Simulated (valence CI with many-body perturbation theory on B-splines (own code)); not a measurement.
E1 transitions of Bh24+

Calculated by configuration interaction combined with many-body perturbation theory (CI+MBPT): five valence electrons over a frozen Dirac-Fock core [Xe] 4f14 5d10, a basis of 7 s, 7 p, 7 d, 7 f, 4 g, 2 h functions for each j, with the one-electron correlation potential Σ1, the two-electron term Σ2, the three-electron term Σ3, Breit, model QED; selected CI, second order for the rest, scaled by the run's own slope (own B-spline code, finite nucleus).

No measured spectrum was set against this ion. As an estimate, terms of the open shell hold to a few per cent of their energy, and close levels can change places; configurations with another count of f electrons can be misplaced by thousands of cm⁻¹. Among the levels kept, up to 1000 cm⁻¹ of a level comes from second order outside the variational space, and about a tenth of that is noise between levels of different J, which matters for small intervals. The start configuration was taken from a lighter ion of the sequence.

Lines 101 to 150 of 554 in falling wavelength, among levels below 245700 cm⁻¹, chosen from the strongest by gf and those to the six lowest levels. Wavelengths and rates use the calculated energies, so an error of 2000 cm⁻¹ moves a line at 1363 Å by 2.7 % and its rate by three times that or more. Electric multipoles are in the length gauge, E1 and E2 with the static RPA response of the core. Weak lines are less certain than strong ones. Lines between different terms over intervals too small for the method are left out, as are lines whose strength nearly cancels. Where a level lies close to another of its J and parity, the split of strength between their lines is uncertain. The highest levels of a list are the least certain.

Levels are named by their leading jj configuration (3d3/2^4 stands for four electrons in 3d with j = 3/2), which in mixed levels can hold well under half, so a name can repeat and another be missing. Letters in brackets count levels of one name in rising energy.

| λ vac (Å) | Upper | Lower | A (s⁻¹) | S (a.u.) |
| --- | --- | --- | --- | --- |
| 1363 | (5f5/2^2 5f7/2^2 6s) J=9/2 [c] | (5f5/2 5f7/2^2 6s^2) J=9/2 [a] | 2.41e+04 | 3.01e-04 |
| 1351 | (5f5/2 5f7/2^3 6s) J=13/2 [c] | (5f7/2^3 6s^2) J=15/2 | 2.20e+04 | 3.75e-04 |
| 1351 | (5f5/2^2 5f7/2^2 6s) J=5/2 [h] | (5f5/2 5f7/2^2 6s^2) J=3/2 [b] | 7.64e+04 | 5.58e-04 |
| 1350 | (5f5/2^2 5f7/2^2 6s) J=15/2 [e] | (5f5/2 5f7/2^2 6s^2) J=17/2 | 2.01e+04 | 3.90e-04 |
| 1348 | (5f5/2^3 5f7/2^2) J=9/2 | (5f5/2^2 5f7/2^2 6s) J=9/2 [b] | 2.25e+04 | 2.72e-04 |
| 1346 | (5f5/2^4 5f7/2) J=9/2 [b] | (5f5/2^3 5f7/2 6s) J=7/2 [d] | 5.48e+04 | 6.59e-04 |
| 1342 | (5f5/2^4 5f7/2) J=7/2 [a] | (5f5/2^3 5f7/2 6s) J=7/2 [b] | 2.94e+04 | 2.81e-04 |
| 1337 | (5f5/2^4 5f7/2) J=1/2 | (5f5/2^3 5f7/2 6s) J=3/2 [b] | 1.62e+05 | 3.84e-04 |
| 1337 | (5f5/2 5f7/2^3 6s) J=13/2 [e] | (5f7/2^3 6s^2) J=11/2 | 3.96e+04 | 6.53e-04 |
| 1337 | (5f5/2^2 5f7/2^2 6s) J=17/2 [d] | (5f5/2 5f7/2^2 6s^2) J=17/2 | 1.18e+05 | 2.49e-03 |
| 1326 | (5f5/2^2 5f7/2^2 6s) J=9/2 [l] | (5f5/2 5f7/2^2 6s^2) J=9/2 [c] | 3.10e+04 | 3.57e-04 |
| 1323 | (5f5/2^4 5f7/2) J=9/2 [a] | (5f5/2^3 5f7/2 6s) J=11/2 [c] | 3.50e+04 | 4.00e-04 |
| 1322 | (5f5/2^5) J=5/2 | (5f5/2^4 6s) J=5/2 | 7.09e+04 | 4.85e-04 |
| 1316 | (5f5/2^3 5f7/2^2) J=9/2 | (5f5/2^2 5f7/2^2 6s) J=11/2 [c] | 4.23e+04 | 4.76e-04 |
| 1305 | (5f5/2^4 5f7/2) J=11/2 [b] | (5f5/2^3 5f7/2 6s) J=13/2 [c] | 9.10e+04 | 1.20e-03 |
| 1305 | (5f5/2^2 5f7/2^2 6s) J=17/2 [c] | (5f5/2 5f7/2^2 6s^2) J=15/2 | 1.25e+04 | 2.47e-04 |
| 1303 | (5f5/2^3 5f7/2 6s) J=7/2 [e] | (5f5/2^2 5f7/2 6s^2) J=5/2 [b] | 3.42e+04 | 2.98e-04 |
| 1301 | (5f5/2^3 5f7/2 6s) J=9/2 [c] | (5f5/2^2 5f7/2 6s^2) J=7/2 [a] | 2.70e+04 | 2.93e-04 |
| 1300 | (5f5/2^3 5f7/2 6s) J=7/2 [c] | (5f5/2^2 5f7/2 6s^2) J=9/2 [a] | 8.79e+03 | 7.62e-05 |
| 1299 | (5f5/2^4 5f7/2) J=5/2 [b] | (5f5/2^3 5f7/2 6s) J=7/2 [e] | 6.33e+04 | 4.11e-04 |
| 1294 | (5f5/2^2 5f7/2^2 6s) J=5/2 [a] | (5f5/2^2 5f7/2 6s^2) J=5/2 [b] | 4.69e+04 | 3.01e-04 |
| 1288 | (5f5/2^4 5f7/2) J=3/2 [b] | (5f5/2^2 5f7/2^2 6s) J=1/2 [a] | 7.52e+04 | 3.17e-04 |
| 1283 | (5f5/2^2 5f7/2^2 6s) J=13/2 [d] | (5f5/2 5f7/2^2 6s^2) J=11/2 [a] | 3.96e+04 | 5.78e-04 |
| 1279 | (5f5/2^2 5f7/2^2 6s) J=11/2 [e] | (5f5/2 5f7/2^2 6s^2) J=11/2 [a] | 4.99e+04 | 6.19e-04 |
| 1274 | (5f5/2^2 5f7/2^2 6s) J=7/2 [j] | (5f5/2 5f7/2^2 6s^2) J=5/2 [b] | 6.22e+04 | 5.08e-04 |
| 1272 | (5f5/2 5f7/2^3 6s) J=11/2 [d] | (5f7/2^3 6s^2) J=9/2 | 9.61e+04 | 1.17e-03 |
| 1269 | (5f5/2^4 5f7/2) J=7/2 [a] | (5f5/2^3 5f7/2 6s) J=5/2 [a] | 4.27e+04 | 3.45e-04 |
| 1268 | (5f5/2^3 5f7/2^2) J=5/2 | (5f5/2^2 5f7/2^2 6s) J=7/2 [a] | 3.90e+04 | 2.36e-04 |
| 1266 | (5f5/2^2 5f7/2^2 6s) J=11/2 [i] | (5f5/2 5f7/2^2 6s^2) J=11/2 [b] | 2.84e+04 | 3.41e-04 |
| 1261 | (5f5/2^3 5f7/2 6s) J=13/2 [c] | (5f5/2^2 5f7/2 6s^2) J=11/2 [b] | 3.51e+04 | 4.86e-04 |
| 1260 | (5f5/2^2 5f7/2^2 6s) J=5/2 [j] | (5f5/2 5f7/2^2 6s^2) J=5/2 [b] | 3.96e+04 | 2.34e-04 |
| 1259 | (5f5/2^2 5f7/2^2 6s) J=9/2 [d] | (5f5/2 5f7/2^2 6s^2) J=7/2 [a] | 7.59e+04 | 7.48e-04 |
| 1258 | (5f5/2^2 5f7/2^2 6s) J=9/2 [h] | (5f5/2 5f7/2^2 6s^2) J=11/2 [b] | 7.40e+04 | 7.28e-04 |
| 1255 | (5f5/2^5) J=5/2 | (5f5/2^4 6s) J=3/2 | 8.98e+04 | 5.26e-04 |
| 1247 | (5f5/2^4 5f7/2) J=11/2 [b] | (5f5/2^2 5f7/2^2 6s) J=11/2 [b] | 2.98e+04 | 3.42e-04 |
| 1242 | (5f5/2 5f7/2^3 6s) J=9/2 [c] | (5f5/2 5f7/2^2 6s^2) J=7/2 [c] | 4.11e+04 | 3.88e-04 |
| 1238 | (5f5/2^3 5f7/2^2) J=9/2 | (5f5/2^2 5f7/2^2 6s) J=9/2 [a] | 2.73e+04 | 2.56e-04 |
| 1238 | (5f5/2 5f7/2^3 6s) J=15/2 [c] | (5f7/2^3 6s^2) J=15/2 | 3.07e+04 | 4.61e-04 |
| 1236 | (5f5/2^2 5f7/2^2 6s) J=13/2 [e] | (5f5/2 5f7/2^2 6s^2) J=11/2 [a] | 6.55e+04 | 8.54e-04 |
| 1232 | (5f5/2^3 5f7/2 6s) J=11/2 [c] | (5f5/2^2 5f7/2 6s^2) J=9/2 [a] | 4.29e+04 | 4.75e-04 |
| 1228 | (5f5/2^2 5f7/2^2 6s) J=11/2 [h] | (5f5/2 5f7/2^2 6s^2) J=9/2 [b] | 1.20e+05 | 1.31e-03 |
| 1228 | (5f5/2^2 5f7/2^2 6s) J=7/2 [g] | (5f5/2 5f7/2^2 6s^2) J=5/2 [a] | 2.99e+04 | 2.18e-04 |
| 1220 | (5f5/2^3 5f7/2 6s) J=7/2 [d] | (5f5/2^2 5f7/2 6s^2) J=7/2 [b] | 7.16e+04 | 5.13e-04 |
| 1208 | (5f5/2^3 5f7/2 6s) J=9/2 [e] | (5f5/2^2 5f7/2 6s^2) J=7/2 [b] | 6.74e+04 | 5.87e-04 |
| 1205 | (5f5/2 5f7/2^3 6s) J=9/2 [b] | (5f5/2 5f7/2^2 6s^2) J=9/2 [c] | 2.48e+04 | 2.14e-04 |
| 1200 | (5f5/2^2 5f7/2^2 6s) J=15/2 [f] | (5f5/2 5f7/2^2 6s^2) J=17/2 | 9.96e+04 | 1.36e-03 |
| 1200 | (5f5/2^2 5f7/2^2 6s) J=7/2 [a] | (5f5/2^2 5f7/2 6s^2) J=5/2 [b] | 4.12e+04 | 2.81e-04 |
| 1198 | (5f5/2^4 5f7/2) J=11/2 [b] | (5f5/2^2 5f7/2^2 6s) J=11/2 [a] | 2.88e+04 | 2.93e-04 |
| 1198 | (5f5/2^2 5f7/2^2 6s) J=9/2 [h] | (5f5/2 5f7/2^2 6s^2) J=9/2 [b] | 1.01e+05 | 8.56e-04 |
| 1188 | (5f5/2^2 5f7/2^2 6s) J=3/2 [a] | (5f5/2^2 5f7/2 6s^2) J=3/2 [b] | 7.67e+04 | 2.54e-04 |

Time and hardware: the calculation behind this took 31 min of wall time on one thread of Intel Xeon at 2.3 GHz. The host was shared with other jobs, which can slow a run.
